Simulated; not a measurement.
```yaml
crystal:
  periodic: [false, false, false]
  atoms:
    - {symbol: Cd, position_ang: [4.480925, -0.400310, -1.263127]}
    - {symbol: Cd, position_ang: [-0.061383, -2.122045, 0.529726]}
    - {symbol: Cd, position_ang: [-1.724929, 2.391494, 1.576762]}
    - {symbol: Cd, position_ang: [-3.798765, 0.202877, 0.036600]}
    - {symbol: Cd, position_ang: [-0.617245, 0.005010, 2.628459]}
    - {symbol: Cd, position_ang: [1.888928, 0.706583, -0.085617]}
    - {symbol: Se, position_ang: [1.882247, -0.588215, 2.121354]}
    - {symbol: Se, position_ang: [-2.155730, -1.967629, 1.987098]}
    - {symbol: Se, position_ang: [1.004029, 2.584054, -1.565301]}
    - {symbol: Se, position_ang: [1.031331, -1.650570, -1.778812]}
    - {symbol: Se, position_ang: [-1.085189, 1.408156, -1.418816]}
    - {symbol: Se, position_ang: [-0.844240, -0.569416, -2.768337]}
basis:
  gaussian: {orbitals: def2-TZVP, initial_orbitals: start.molden}
hamiltonian: {xc: pbe0, dispersion: d4}
scf: {omitted_lower_state_checks: [starts]}
output: {orbitals: {seedname: orbitals}}
```

The file start.molden holds the orbitals of an earlier run on this structure, at another level or in another basis.

```sh
$ dft run in.yaml --threads 4 --pin off --events-out ev --progress --plain --max-ram 6963MiB
```

(1) Does this run fit into the memory that it is given?

Results:

(1) No. It has 528 basis functions, and the program plans for 11 GiB where 7 GiB are given.

Timing: the PBE0-D4/def2-TZVP single point behind this (12 atoms in its input) lasted 8.5 s of wall time on 4 threads of Intel Xeon Platinum 8488C. The host was shared, and the program was a development build.
